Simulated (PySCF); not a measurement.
The aim was a calculation of H$_{6}$PSi$_{2}$ (SMILES [SiH3][P][SiH3]), doublet, geometry from GFN2-xTB with B3LYP/6-31G*, IEF-PCM(water) (PySCF).

Input for PySCF:
```python
from pyscf import gto, scf, dft, solvent

mol = gto.M(
    atom='''
Si    1.715417   -0.013107    0.404503
P    -0.010346   -0.326102   -0.964475
Si   -1.707361    0.267032    0.346502
H     2.914521   -0.384097   -0.342563
H     1.801809    1.387874    0.824024
H     1.594028   -0.849224    1.601304
H    -1.776538   -0.591395    1.531629
H    -2.923014    0.116402   -0.449166
H    -1.568398    1.657024    0.787832
''',
    basis='6-31g*',
    charge=0,
    spin=1,
    verbose=4,
)

mf = dft.UKS(mol)
mf.xc = 'b3lyp'
mf.PCM()
mf.kernel()
```

It wrote (shortened):

```
PySCF version 2.14.0

[INPUT] verbose = 4
[INPUT] num. atoms = 9
[INPUT] num. electrons = 49
[INPUT] charge = 0
[INPUT] spin (= nelec alpha-beta = 2S) = 1
[INPUT] symmetry False subgroup None
[INPUT] Mole.unit = angstrom
[INPUT] Symbol           X                Y                Z      unit          X                Y                Z       unit  Magmom
[INPUT]  1 Si     1.715417000000  -0.013107000000   0.404503000000 AA    3.241668319423  -0.024768640315   0.764399886565 Bohr   0.0
[INPUT]  2 P     -0.010346000000  -0.326102000000  -0.964475000000 AA   -0.019551106485  -0.616243468673  -1.822593603990 Bohr   0.0
[INPUT]  3 Si    -1.707361000000   0.267032000000   0.346502000000 AA   -3.226444685764   0.504617346495   0.654793881614 Bohr   0.0
[INPUT]  4 H      2.914521000000  -0.384097000000  -0.342563000000 AA    5.507646474293  -0.725838135267  -0.647350250409 Bohr   0.0
[INPUT]  5 H      1.801809000000   1.387874000000   0.824024000000 AA    3.404925538776   2.622701755405   1.557179680069 Bohr   0.0
[INPUT]  6 H      1.594028000000  -0.849224000000   1.601304000000 AA    3.012276354888  -1.604800778408   3.026026002171 Bohr   0.0
[INPUT]  7 H     -1.776538000000  -0.591395000000   1.531629000000 AA   -3.357170269883  -1.117574581437   2.894359334441 Bohr   0.0
[INPUT]  8 H     -2.923014000000   0.116402000000  -0.449166000000 AA   -5.523695918269   0.219967900352  -0.848800724466 Bohr   0.0
[INPUT]  9 H     -1.568398000000   1.657024000000   0.787832000000 AA   -2.963842674316   3.131321541831   1.488786712168 Bohr   0.0

nuclear repulsion = 189.648088261204
number of shells = 36
number of NR pGTOs = 177
number of NR cGTOs = 66
basis = 6-31g*
ecp = {}

******** <class 'pyscf.dft.uks.UKS'> ********
method = UKS
initial guess = minao
damping factor = 0
level_shift factor = 0
DIIS = <class 'pyscf.scf.diis.CDIIS'>
diis_start_cycle = 1
diis_space = 8
diis_damp = 0
SCF conv_tol = 1e-09
SCF conv_tol_grad = None
SCF max_cycles = 50
direct_scf = True
direct_scf_tol = 1e-13
number electrons alpha = 25  beta = 24
XC library pyscf.dft.libxc version 7.1.2
    S. Lehtola, C. Steigemann, M. J. T. Oliveira, and M. A. L. Marques,  SoftwareX 7, 1–5 (2018)
XC functionals = b3lyp
    P. J. Stephens, F. J. Devlin, C. F. Chabalowski, and M. J. Frisch,  J. Phys. Chem. 98, 11623 (1994)
radial grids:
    Treutler-Ahlrichs [JCP 102, 346 (1995); DOI:10.1063/1.469408] (M4) radial grids

becke partition: Becke, JCP 88, 2547 (1988); DOI:10.1063/1.454033
pruning grids: <function nwchem_prune>
grids dens level: 3
symmetrized grids: False
atomic radii adjust function: <function treutler_atomic_radii_adjust>
small_rho_cutoff = 0
Set gradient conv threshold to 3.16228e-05
tot grids = 116392
init E= -923.771598663175

cycle= 1 E= -923.902809976161  delta_E= -0.131  |g|= 0.0903  |ddm|= 1.83
cycle= 2 E= -923.906982470976  delta_E= -0.00417  |g|= 0.0564  |ddm|= 0.238
cycle= 3 E= -923.909340995608  delta_E= -0.00236  |g|= 0.0207  |ddm|= 0.142
cycle= 4 E= -923.909730263529  delta_E= -0.000389  |g|= 0.00327  |ddm|= 0.0409
cycle= 5 E= -923.909739563552  delta_E= -9.3e-06  |g|= 0.00119  |ddm|= 0.00771
cycle= 6 E= -923.90974089063  delta_E= -1.33e-06  |g|= 0.00017  |ddm|= 0.00229
cycle= 7 E= -923.909740928017  delta_E= -3.74e-08  |g|= 4.64e-05  |ddm|= 0.000463
cycle= 8 E= -923.909740931182  delta_E= -3.17e-09  |g|= 1.37e-05  |ddm|= 0.000142
cycle= 9 E= -923.909740931455  delta_E= -2.73e-10  |g|= 3.31e-06  |ddm|= 4.25e-05
Extra cycle  E= -923.90974093147  delta_E= -1.43e-11  |g|= 1.67e-06  |ddm|= 1.04e-05
converged SCF energy = -923.90974093147  <S^2> = 0.75320771  2S+1 = 2.0032051
```

Find the mistake and give the fix.

mf.PCM() returns a new object, which wasn't kept. The run ends without an error, but with the wrong result: -923.90974 Eh against -923.91145 Eh for the correct input (1.07 kcal/mol). Mend: mf = mf.PCM().
```diff
 mf.xc = 'b3lyp'
-mf.PCM()
+mf = mf.PCM()
+mf.with_solvent.method = 'IEF-PCM'
+mf.with_solvent.eps = 78.3553
 mf.kernel()
```
